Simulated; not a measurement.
Values are calculated unless marked as measured or tabulated.
At4+, 81 electrons, occupied as [Hg] 6p1.

Level of theory: Dirac Kohn-Sham, PBE, spin-unpolarised, spherical densities, point nucleus; open shells fill j = l - 1/2 first (a radial shooting solver on a logarithmic mesh with Libxc functionals).

Energy parts (eV):
part                       energy
total                  -623800.97
kinetic                 736848.42
electron-nucleus      -1584261.84
Hartree                 234889.63
exchange-correlation    -11277.18

Orbitals (lengths in bohr, moments of r in powers of bohr):
orbital  occ.  eigenvalue (eV)      <r^2>
1s1/2       2        -95800.79  0.0003248
2s1/2       2        -17384.95   0.004850
2p1/2       2        -16716.56   0.003395
2p3/2       4        -14115.76   0.004571
3s1/2       2        -4272.649    0.03139
3p1/2       2        -3970.731    0.02843
3p3/2       4        -3384.398    0.03470
3d3/2       4        -2894.518    0.02633
3d5/2       6        -2771.274    0.02801
4s1/2       2        -1038.235     0.1489
4p1/2       2        -905.8879     0.1503
4p3/2       4        -759.4547     0.1802
4d3/2       4        -545.4249     0.1847
4d5/2       6        -518.1271     0.1947
4f5/2       6        -239.2515     0.2043
4f7/2       8        -232.7550     0.2100
5s1/2       2        -227.4736     0.6966
5p1/2       2        -180.2194     0.7827
5p3/2       4        -150.3400     0.9499
5d3/2       4         -83.0533      1.358
5d5/2       6         -79.0658      1.445
6s1/2       2         -57.4204      3.668
6p1/2       1         -45.1402      4.653
6p3/2       0         -40.5045      5.571

The highest occupied level is 6p1/2 at -45.140 eV. Summed over all electrons, <r^2> = 39.55 bohr^2, which gives a Langevin (diamagnetic) susceptibility term of -31.3 x 10^-6 cm^3/mol.

The run behind this took 0.25 s on one thread (processor not recorded).
